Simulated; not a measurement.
Results of a calculation; reference values are marked as such.
Md, configuration [Rn] 5f13 7s2. Level of theory: scalar-relativistic Kohn-Sham, r2SCAN, spin-polarised, spherical densities, finite nucleus; open shells are filled with parallel spins first (spin-orbit coupling, left out, can overturn this in heavy ions); meta-GGA in the generalised Kohn-Sham scheme; Fermi nuclear charge, rms radius 5.89 fm (estimated from 0.836 A^(1/3) + 0.57 fm); hard spherical wall at 12 bohr (a radial shooting solver on a logarithmic mesh with Libxc functionals).

Normalised radial functions P(r) = r R(r), r in bohr:

```
   r/bohr * 5f up, o 7s up, + 7s down (the largest magnitude, 1.01, reaches the edge; | marks zero, & curves that meet)
 0.001794                             *&
   0.0029                             *&
 0.004686                             *&
 0.007574                             *&
  0.01224                             &
  0.01978                            &*
  0.03197                           & *
  0.05166                             &*
  0.08416                             | &  *
    0.136                             &          *
   0.2198                          &  |             *
   0.3552                             |*&
    0.574       *                     | &
   0.9277  *                   &      |
    1.499             *               &
    2.423                       *     |            &
    3.915                            *|             &
    6.328                             *     &
    10.23                             *&
```

5f up: eigenvalue -5.968 eV, 1 radial node at r = 0.363 bohr, <r> = 1.08 bohr, 90 % of the charge inside 1.74 bohr. 7s up: eigenvalue -4.176 eV, 6 radial nodes at r = 0.0128, 0.0542, 0.140, 0.304, 0.635, 1.48 bohr, <r> = 3.84 bohr, 90 % of the charge inside 5.71 bohr. 7s down: eigenvalue -4.138 eV, 6 radial nodes at r = 0.0128, 0.0542, 0.140, 0.304, 0.635, 1.48 bohr, <r> = 3.86 bohr, 90 % of the charge inside 5.74 bohr.

The calculation behind this took 0.44 s of wall time on one thread (processor not recorded).
